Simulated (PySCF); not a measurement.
Labels have come off several samples. The candidates:

A. SMILES O[Si@@]1(C(F)(F)F)C[C@H]1C(F)(F)F
B. SMILES CCc1cpcnc1C
C. SMILES O1C=CC=C(C#N)C1=O

Spectrum 1. 13C{1H} NMR (computed): δ 165.4 (CH), 160.9 (C), 158.9 (CH), 119.7 (C), 110.4 (CH), 108.1 (C).

Spectrum 2. 13C{1H} NMR (computed): δ 138.0 (C), 135.5 (C), 21.3 (CH), 6.4 (CH2).

Spectrum 3. 13C{1H} NMR (computed): δ 188.2 (CH), 174.3 (CH), 159.0 (C), 143.5 (C), 34.1 (CH2), 28.3 (CH3), 18.9 (CH3).

Theory: σ from GIAO-PBE0/pcSseg-1, GFN2-xTB structure, B3LYP/pcJ-1 coupling constants (spin–dipole term left out of most H,H and C,H couplings), in PySCF 2.14.0 with density-fitted response routines (averaged over atoms made equivalent by symmetry, fast rotation or ring inversion, relativity neglected, no solvent, one conformer).

Shifts are taken against calculated references (same method and geometry level): TMS for 13C (σref 186.93). Splittings of carbon signals by F and P are missing where no couplings were computed. Shifts are as computed. Against solution values, carbons near 30 ppm lie about +3 ppm off and those near 130 ppm about +5 ppm. Of 1211 compounds with measured shifts, 218 miss one by over three times the rms of a fit or turn the order of signals round; such compounds aren't used in these exercises.

Match each spectrum to its structure.

## Answers

1–C, 2–A, 3–B.

- Spectrum 1 (C): 6 13C signals; δC 119.7 is a nitrile carbon; δC 165.4 is a unsaturated ring CH.
- Spectrum 2 (A): 4 13C signals; δC 138.0 is a CF3 carbon; δC 135.5 is a CF3 carbon.
- Spectrum 3 (B): 7 13C signals; δC 188.2 is an aromatic CH next to a ring nitrogen; δC 34.1 is an sp3 CH2 on an aromatic ring.

Wall times: B3LYP/pcJ-1 indirect spin-spin coupling (12 atoms), 25 s; PBE0/pcSseg-1 NMR shielding (3 runs, 12 to 19 atoms), 20 to 46 s each. They ran on one thread of Arm Neoverse V1 (where recorded). This isn't a like-for-like benchmark. Some hosts were shared, so the times are rough.
